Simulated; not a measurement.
```yaml
crystal:
  periodic: [false, false, false]
  atoms:
    - {symbol: C, position_ang: [0.843407, 6.525215, -0.096593]}
    - {symbol: C, position_ang: [-0.635206, 6.388300, -0.047746]}
    - {symbol: N, position_ang: [-1.489109, 5.203187, 0.052333]}
    - {symbol: C, position_ang: [-0.697205, 4.069527, -0.041742]}
    - {symbol: C, position_ang: [0.606266, 4.067845, 0.062314]}
    - {symbol: N, position_ang: [1.350654, 5.208922, 0.088500]}
    - {symbol: C, position_ang: [1.014992, 2.634589, 0.082969]}
    - {symbol: N, position_ang: [2.389025, 2.386358, 0.028512]}
    - {symbol: C, position_ang: [2.799286, 1.079537, 0.011003]}
    - {symbol: N, position_ang: [1.895599, -0.066766, 0.107578]}
    - {symbol: C, position_ang: [2.702429, -1.155623, 0.043719]}
    - {symbol: N, position_ang: [2.450302, -2.400135, -0.007527]}
    - {symbol: C, position_ang: [1.160708, -2.850422, 0.095271]}
    - {symbol: N, position_ang: [-0.134866, -2.022770, 0.041252]}
    - {symbol: C, position_ang: [-1.108337, -2.759202, -0.000765]}
    - {symbol: N, position_ang: [-2.433244, -2.269720, 0.038574]}
    - {symbol: C, position_ang: [-2.752989, -1.045280, 0.092152]}
    - {symbol: N, position_ang: [-2.011700, 0.062354, -0.018778]}
    - {symbol: C, position_ang: [-2.833495, 1.250165, -0.115828]}
    - {symbol: N, position_ang: [-2.341818, 2.433369, 0.021529]}
    - {symbol: C, position_ang: [-1.080594, 2.599355, -0.010629]}
    - {symbol: N, position_ang: [0.003551, 1.881421, -0.086846]}
    - {symbol: C, position_ang: [-4.171227, 0.642393, -0.041959]}
    - {symbol: N, position_ang: [-5.343853, 1.400807, 0.097879]}
    - {symbol: C, position_ang: [-6.399488, 0.738546, 0.031093]}
    - {symbol: C, position_ang: [-6.476439, -0.705652, -0.058166]}
    - {symbol: N, position_ang: [-5.351146, -1.428887, 0.126969]}
    - {symbol: C, position_ang: [-4.129294, -0.813566, -0.106468]}
    - {symbol: C, position_ang: [-0.585294, -4.174009, 0.003784]}
    - {symbol: N, position_ang: [-1.435914, -5.534213, -0.042644]}
    - {symbol: C, position_ang: [-0.684005, -6.481131, 0.013260]}
    - {symbol: C, position_ang: [0.525028, -6.423321, -0.030294]}
    - {symbol: N, position_ang: [1.476699, -5.250810, 0.066986]}
    - {symbol: C, position_ang: [0.775346, -4.166985, -0.059174]}
    - {symbol: C, position_ang: [4.222739, -0.566670, 0.073853]}
    - {symbol: N, position_ang: [5.315296, -1.287850, -0.031805]}
    - {symbol: C, position_ang: [6.332640, -0.769581, -0.070677]}
    - {symbol: C, position_ang: [6.437681, 0.724892, -0.001862]}
    - {symbol: N, position_ang: [5.305497, 1.502656, 0.087050]}
    - {symbol: C, position_ang: [4.149014, 0.666568, 0.085731]}
    - {symbol: H, position_ang: [1.062372, 7.306158, -0.003988]}
    - {symbol: H, position_ang: [-1.162155, 7.333638, 0.155437]}
    - {symbol: H, position_ang: [-7.353100, 1.312991, 0.047609]}
    - {symbol: H, position_ang: [-7.261316, -1.323574, -0.063891]}
    - {symbol: H, position_ang: [-1.312906, -7.417566, 0.015201]}
    - {symbol: H, position_ang: [1.185871, -7.293252, 0.084976]}
    - {symbol: H, position_ang: [7.348509, -1.159930, 0.090505]}
    - {symbol: H, position_ang: [7.421237, 1.420400, -0.052883]}
    - {symbol: Mn, position_ang: [0.008334, -0.034609, 0.062855]}
basis:
  gaussian: {orbitals: def2-SVPD, fitting: {mean_field: def2-universal-jkfit}}
magnetization: {spin_polarized: true, initial_magnetization: 3}
hamiltonian: {xc: {name: wB97X}}
scf: {omitted_lower_state_checks: [starts]}
```

```sh
$ dft run in.yaml --threads 4 --pin off --events-out ev --progress --plain --max-ram 46080MiB --backend cuda --devices 0, --max-vram 37GiB
```

Output, abridged:

```
Functional definition: wB97X
  name "wB97X"
  cite "Chai & Head-Gordon, J. Chem. Phys. 128, 084106 (2008) doi:10.1063/1.2834918"
  cite "Becke, J. Chem. Phys. 107, 8554 (1997) doi:10.1063/1.475007"
  parameter omega = 0.3/bohr
  parameter cx = 0.157706
  parameter cx1 = 0.726479
  parameter cx2 = 1.04760
  parameter cx3 = -5.70635
  parameter cx4 = 13.2794
  parameter css1 = -4.33879
  parameter css2 = 18.2308
  parameter css3 = -31.7430
  parameter css4 = 17.2901
  parameter cos1 = 2.37031
  parameter cos2 = -11.3995
  parameter cos3 = 6.58405
  parameter cos4 = -3.78132
  # The coefficients of nought are those of the uniform gas.
  exchange = spin_sum(e_x_unif_sr(omega)*poly(b97_u_x, 1 - cx, cx1, cx2, cx3, cx4)) + cx*exact_x_sr(omega)
      + exact_x_lr(omega)
  correlation = spin_sum(e_c_pw_same_spin*poly(b97_u_same, 1, css1, css2, css3, css4))
      + integral(e_c_pw_opposite_spin*poly(b97_u_opposite, 1, cos1, cos2, cos3, cos4))
these checks for a lower state are left out or cut short: starts
3440 factors; integrals over basis functions are off by at most 2.5e-1 eV
3440 factors; integrals over basis functions are off by at most 1.3e-5 eV
mean field evaluation 1: about -80081.0262 eV, gradient 8.2e1 eV
mean field evaluation 2: about -79839.1078 eV, gradient 1.9e2 eV
mean field evaluation 4: about -80056.9089 eV, gradient 1.2e2 eV
mean field evaluation 8: about -80110.8733 eV, gradient 1.3e0 eV
mean field evaluation 16: about -80111.2222 eV, gradient 1.2e-1 eV
mean field evaluation 32: about -80111.2250 eV, gradient 9.7e-6 eV
mean field -80111.22497226 eV, -2944.0332163920 hartree, gradient 9.7e-6 eV, S^2 4.660335; 0 other end points of the search recorded, 0 dependent functions left out
reference -80111.22486401 eV, -2944.0332124138 hartree; 146, 143 occupied and 752, 755 virtual orbitals, 3440 factors
Total energy: -80111.22486401 eV, -2944.0332124138 hartree
Checks for a lower state left out: starts
```

It took 93 s on 4 threads of AMD EPYC 7R13 on a shared host and a share (37 GiB) of an NVIDIA H100 80GB HBM3, peak host memory 2.4 GiB.

The charge 0 quartet is spin-contaminated (final ⟨S²⟩ up to 4.66, 3.75 for a pure state).
